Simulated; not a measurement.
Reactions of C$_{2}$H$_{6}$OZn (`C[CH2][Zn][OH]`).

Gas-phase electronic energies from the program, PBE0-D4/def2-TZVP geometries. CCSD(T)/CBS is the MP2 limit (def2-TZVPP, def2-QZVPP) plus CCSD(T) − MP2 in def2-TZVPP, frozen cores. This one scheme is used for every species. Functionals use def2-TZVPP. Scalar relativity is left out up to krypton. Each species was taken in one conformer, which may not be the lowest.

```tsv
reaction	CCSD(T)/CBS(def2) (kJ/mol)
`C[CH2][Zn][OH]` + CH₃OH → `C[O][Zn][OH]` + `CC`	-49
`C[CH2][Zn][OH]` + H–F → `C[CH2][Zn][F]` + H₂O	-40
`C[CH2][Zn][OH]` + `N[SiH2][SiH2][SiH3]` → `C[CH2][ZnH]` + `N[SiH](O)[SiH2][SiH3]`	-50
`C[CH2][Zn][OH]` + NH₃ → `C[CH2][Zn][NH2]` + H₂O	?
`C[CH2][Zn][OH]` → `[CH3][Zn][CH2]O`	133
`C[CH2][Zn][OH]` + H₂S → `[OH][Zn][SH]` + `CC`	-120
`C[CH2][Zn][OH]` + `CNC` → `C[N](C)[Zn][OH]` + `CC`	?
`C[CH2][Zn][OH]` + NH₃ → `[NH2][Zn][OH]` + `CC`	-36
`C[CH2][Zn][OH]` + HCl → `C[CH2][Zn][Cl]` + H₂O	?
```

**Question.** Fill in the missing values. (Best estimate.)

**Answer.** The program gave: `C[CH2][Zn][OH]` + NH₃ → `C[CH2][Zn][NH2]` + H₂O: +30.3 kJ/mol; `C[CH2][Zn][OH]` + `CNC` → `C[N](C)[Zn][OH]` + `CC`: -25.7 kJ/mol; `C[CH2][Zn][OH]` + HCl → `C[CH2][Zn][Cl]` + H₂O: -101.6 kJ/mol.

Largest T1 diagnostic: 0.017, for `C[O][Zn][OH]`.

Wall-clock times of runs on species here: PBE0-D4/def2-TZVP vibrational analysis (17 runs), 0.8 s to 3.8 min each. They ran on 2 to 4 threads of various AMD EPYC, Arm Neoverse and Intel Xeon processors (where recorded). Some shared hosts; development build.
